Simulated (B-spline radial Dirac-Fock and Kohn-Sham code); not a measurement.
**Kohn-Sham estimates against Dirac-Fock for the levels of Am⁴⁵⁺**

System: the Am⁴⁵⁺ ion, configuration 1s2 2s2 2p6 3s2 3p6 3d10 4s2 4p6 4d10 4f4.

The density-functional columns are spherical, spin-unpolarised Dirac-Kohn-Sham results without Breit or QED terms: −ε is minus the orbital energy of the initial state and ΔSCF the difference of two total energies. The reference in the last column comes from ΔSCF Dirac-Fock with Breit, self-energy and vacuum polarisation, finite nucleus, configuration average. All numbers are from a radial finite-basis atomic code, in eV; a selection of levels is shown. For the 1s level of heavy atoms much of the gap between ΔSCF and the reference is the Breit and QED part, -825.2 eV here; for other levels the error of the functional can be larger.

| level | LDA −ε | LDA ΔSCF | Dirac-Fock |
| --- | --- | --- | --- |
| K | 126964.6 | 127805.6 | 126980.2 |
| L1 | 25603.9 | 25788.9 | 25815.4 |
| L2 | 24821.9 | 25057.2 | 24953.9 |
| L3 | 20331.0 | 20516.0 | 20512.2 |
| M1 | 7967.9 | 8040.4 | 8105.5 |
| M2 | 7607.9 | 7685.2 | 7718.8 |
| M3 | 6552.5 | 6620.7 | 6663.9 |
| M4 | 5980.8 | 6059.7 | 6067.0 |
| M5 | 5769.9 | 5845.9 | 5859.2 |
| N1 | 3339.2 | 3377.7 | 3413.0 |
| N2 | 3175.4 | 3214.3 | 3235.7 |
| N3 | 2856.8 | 2892.5 | 2917.4 |
| N4 | 2598.6 | 2635.4 | 2638.2 |
| N5 | 2536.6 | 2572.5 | 2576.9 |
| N6,7 | 2206.5 | 2245.5 | 2242.7 |

Values without a named source are computed, but for edge energies of neutral atoms, which are taken from tables.
